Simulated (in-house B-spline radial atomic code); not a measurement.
Cn⁶⁺. Computed with a B-spline radial atomic code. Model: all-electron spherical atom, spin shells full or empty, radial basis limit, no spin-orbit coupling, Breit or QED, empty-state partial waves extrapolated as (l+1/2)^-4, RPA, G0W0 and static COHSEX of the highest shell as one setting changes (uncorrelated shells keep exact exchange).

Configuration taken from the isoelectronic series.

Empty levels are discrete states of a finite basis, so the steps are uneven.

Empty minority-spin level lies below the highest occupied level: each spin potential is zero at infinity, spin occupations fixed.

Without the two-electron picture change, core correlation of heavy ions comes too large.

Given: element Cn; charge 6; filled core Rn; hamiltonian one-electron scalar X2C; mean-field start PBE0; highest l of empty states 9; nuclear rms radius 6.0716 fm; lowest nl shells left uncorrelated 16; highest mean-field shell 7s up; box radius 9.29 bohr.

Shell: 5f 7 7, 6d 5 0, 7s 1 0 (electrons up and down).

```tsv
highest empty level kept (hartree)	RPA correlation energy (hartree)	G0W0 level (eV)	G0W0 minus most complete (meV)	COHSEX level (eV)	linearised minus solved G0W0 (meV)
16.33	-0.16124	-80.949	26.5	-82.241	1.6
32.67	-0.16636	-80.97	6.1	-82.294	1.6
57.17	-0.16752	-80.974	2.1	-82.306	1.6
98	-0.1678	-80.975	0.7	-82.311	1.6
163.33	?	?	?	?	?
294	-0.16794	-80.976	0.1	-82.313	1.6
490	-0.16794	-80.976	0.1	-82.314	1.6
980	?	?	?	?	?
1960	-0.16795	-80.976	0	-82.314	1.6
4083.3	-0.16795	-80.976	0	-82.314	1.6
9800	-0.16795	-80.976	0	-82.314	1.6
32667	-0.16795	-80.976	0	-82.314	1.6
```

Task: What follows for highest empty level kept = 980?

Result: RPA correlation energy -0.16795 hartree; G0W0 level -80.976 eV; G0W0 minus most complete 0 meV; COHSEX level -82.314 eV; linearised minus solved G0W0 1.6 meV.

Task: What follows for highest empty level kept = 163.33?

Result: RPA correlation energy -0.16789 hartree; G0W0 level -80.975 eV; G0W0 minus most complete 0.3 meV; COHSEX level -82.313 eV; linearised minus solved G0W0 1.6 meV.

Timing: 12 timed runs behind this needed 0.8 to 1.1 s of wall time each (median 0.95 s), on one thread of Intel Xeon 6975P-C (Granite Rapids). The hosts were shared with other jobs.
